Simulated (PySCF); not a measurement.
Na, charge +1, singlet; CASSCF(6,4)/STO-3G in PySCF.

Starting point, a job that works:

Input for PySCF:
```python
from pyscf import gto, scf, mcscf
import numpy

mol = gto.M(
    atom='''
Na    0.00000000    0.00000000    0.00000000
''',
    basis='sto-3g',
    charge=1,
    verbose=4,
)

mf = scf.RHF(mol)
mf.kernel()
mc = mcscf.CASSCF(mf, 4, 6)
mc.fix_spin_(ss=0.0)
mc.kernel()
occ = numpy.linalg.eigvalsh(mc.fcisolver.make_rdm1(mc.ci, mc.ncas, mc.nelecas))[::-1]
ss = mc.fcisolver.spin_square(mc.ci, mc.ncas, mc.nelecas)[0]
print('natural occupations', occ.round(4), ' <S^2>', round(ss, 4))
```

It converges to -159.78517 Eh.

Edit:
```diff
 mf.kernel()
-mc = mcscf.CASSCF(mf, 4, 6)
+mc = mcscf.CASSCF(mf, 10, 6)
 mc.fix_spin_(ss=0.0)
```

Q: Predict the outcome of the edited job.

A: The active space reaches past the basis. The run stops with an error: `AssertionError`.

Edit:
```diff
 mc.fix_spin_(ss=0.0)
+mc.max_cycle_macro = 1
 mc.kernel()
```

Q: What happens when this is run?

A: max_cycle_macro is too small. The run doesn't converge: `1-step CASSCF not converged,   1 macro (  3 JK   1 micro) steps`.
